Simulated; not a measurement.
Values are calculated unless marked as measured or tabulated.
The rutherfordium ion Rf11+, configuration [Rn] 5f7. Level of theory: scalar-relativistic Kohn-Sham, exchange-only LDA, spin-polarised, spherical densities, point nucleus; open shells are filled with parallel spins first (spin-orbit coupling, left out, can overturn this in heavy ions) (a radial shooting solver on a logarithmic mesh with Libxc functionals).

Unscreened Slater integrals over Kohn-Sham orbitals (cm^-1). They are taken over the spin-up orbitals.

| integral | value |
|---|---|
| F0(6p,6p) | 162840 |
| F2(6p,6p) | 89921 |
| F0(6p,5f) | 187220 |
| F2(6p,5f) | 80125 |
| G2(6p,5f) | 38812 |
| G4(6p,5f) | 31595 |
| F0(6p,6s) | 174320 |
| G1(6p,6s) | 107980 |
| F0(6p,5d) | 194420 |
| F2(6p,5d) | 71340 |
| G1(6p,5d) | 20144 |
| G3(6p,5d) | 20154 |
| F0(5f,5f) | 246520 |
| F2(5f,5f) | 127230 |
| F4(5f,5f) | 85355 |
| F6(5f,5f) | 63620 |
| F0(5f,6s) | 209850 |
| G3(5f,6s) | 55771 |
| F0(5f,5d) | 266960 |
| F2(5f,5d) | 136180 |
| F4(5f,5d) | 91238 |
| G1(5f,5d) | 168460 |
| G3(5f,5d) | 106230 |
| G5(5f,5d) | 76718 |
| F0(6s,6s) | 190450 |
| F0(6s,5d) | 220360 |
| G2(6s,5d) | 39619 |
| F0(5d,5d) | 294320 |
| F2(5d,5d) | 155880 |
| F4(5d,5d) | 106980 |

Derived for the open shells (J is the average intra-shell exchange parameter used in DFT+U). 5f: F4/F2 = 0.671, F6/F2 = 0.500, J = (286 F2 + 195 F4 + 250 F6)/6435 = 10710 cm^-1.

The calculation behind this took 0.44 s (wall time) on one thread (processor not recorded).
